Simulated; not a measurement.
Isolated molecules relaxed with PBE0-D4/def2-TZVP; ΔE leaves out vibrations. CCSD(T)/CBS adds triple-zeta CCSD(T) − MP2 to the extrapolated MP2 energy (def2 sets, frozen cores). This one scheme is used for every species. DFT in def2-TZVPP. B3LYP here is the variant with VWN-RPA as its local correlation; programs differ in this. One conformer a species, not always the lowest.

Reaction (formal exchange of groups at the Al–C bond): `[CH3][AlH][N]([SiH3])[SiH3]` + `FCCCl` → `[AlH2][N]([SiH3])[SiH3]` + `CC(Cl)CF`

`[CH3][AlH][N]([SiH3])[SiH3]`:

Cartesian coordinates in Å:
```
C -0.796 -1.804 1.674
Al -0.881 0.055 1.104
N 0.099 0.544 -0.325
Si 1.116 -0.615 -1.121
Si 0.067 2.155 -0.966
H -0.794 -2.499 0.828
H -1.636 -2.066 2.323
H 0.123 -1.995 2.238
H -1.741 1.178 1.815
H 2.033 0.099 -2.052
H 0.325 -1.600 -1.910
H 1.931 -1.375 -0.137
H 1.389 2.825 -0.830
H -0.284 2.149 -2.413
H -0.951 2.948 -0.228
```

`FCCCl`:

Z-matrix (Å, degrees):
```
C
C 1 1.509
F 1 1.381 2 108.5
H 1 1.093 2 110.9 3 -119.1
H 1 1.093 2 110.9 3 119.1
Cl 2 1.776 1 109.1 3 179.9
H 2 1.089 1 111.1 3 61.0
H 2 1.089 1 111.1 3 -61.2
```

`[AlH2][N]([SiH3])[SiH3]`:

Cartesian coordinates in Å:
```
Al 0.608 1.752 0.621
N 0.050 0.143 0.051
Si -1.402 -0.022 -0.891
Si 0.943 -1.301 0.422
H 1.940 1.816 1.467
H -0.265 3.014 0.243
H -2.387 -0.897 -0.197
H -1.106 -0.637 -2.214
H -2.003 1.320 -1.100
H 2.134 -0.942 1.234
H 1.387 -1.984 -0.824
H 0.101 -2.262 1.187
```

`CC(Cl)CF`:

Cartesian coordinates in Å:
```
C 0.254 1.112 0.614
C -0.350 -0.251 0.386
Cl -2.136 -0.143 0.276
C 0.117 -0.908 -0.895
F 1.485 -1.097 -0.831
H -0.101 1.543 1.550
H -0.006 1.790 -0.202
H 1.341 1.021 0.659
H -0.145 -0.914 1.228
H -0.358 -1.882 -1.029
H -0.103 -0.271 -1.756
```

```tsv
level	ΔE (kcal/mol)	difference from CCSD(T)/CBS
PBE-D4	8.1	0.6
r2SCAN-D4	8.5	1.0
PBE0-D4	8.1	0.6
B3LYP-D4	8.1	0.6
ωB97X-V	7.1	-0.4
ωB97M-V	7.9	0.4
B2PLYP	7.9	0.4
PBE	8.3	0.8
r2SCAN	8.4	0.9
PBE0	8.2	0.7
B3LYP	8.4	0.9
HF/def2-TZVPP	7.1	-0.4
MP2/def2-TZVPP	7.2	-0.3
SCS-MP2/def2-TZVPP	6.9	-0.6
CCSD/def2-TZVPP	7.3	-0.2
CCSD(T)/def2-TZVPP	7.1	-0.4
HF/def2-QZVPP	7.2	-0.3
MP2/def2-QZVPP	7.5	0.0
SCS-MP2/def2-QZVPP	7.1	-0.4
HF/CBS(def2)	7.2	-0.3
MP2/CBS(def2)	7.6	0.1
CCSD/CBS(def2)	7.6	0.1
CCSD(T)/CBS	7.5	0
```

Largest T1 diagnostic among the species: 0.012.

CCSD(T)/CBS has its own doubt, a few kJ/mol and more with outer-core shells, so smaller differences from it don't rank the levels.

Wall-clock times of runs on species here (8 to 15 atoms): PBE0-D4/def2-TZVPP single point (4 runs), 1.9 to 4.6 s each on 2 to 4 threads, plus one NVIDIA H100 GPU for one of the runs; wB97X-V/def2-TZVPP single point (4 runs), 3 to 12 s each on 2 to 4 threads, plus one NVIDIA H100 GPU for one of the runs; B97M-V/def2-TZVPP single point (2 runs), 4.3 to 15 s each on 4 threads; PBE0-D4/def2-TZVP vibrational analysis (2 runs), 86 s to 3.9 min each on 4 threads. They ran on various AMD EPYC, Arm Neoverse and Intel Xeon processors. The hosts and some GPUs were shared, so the times are rough. The program was a development build.
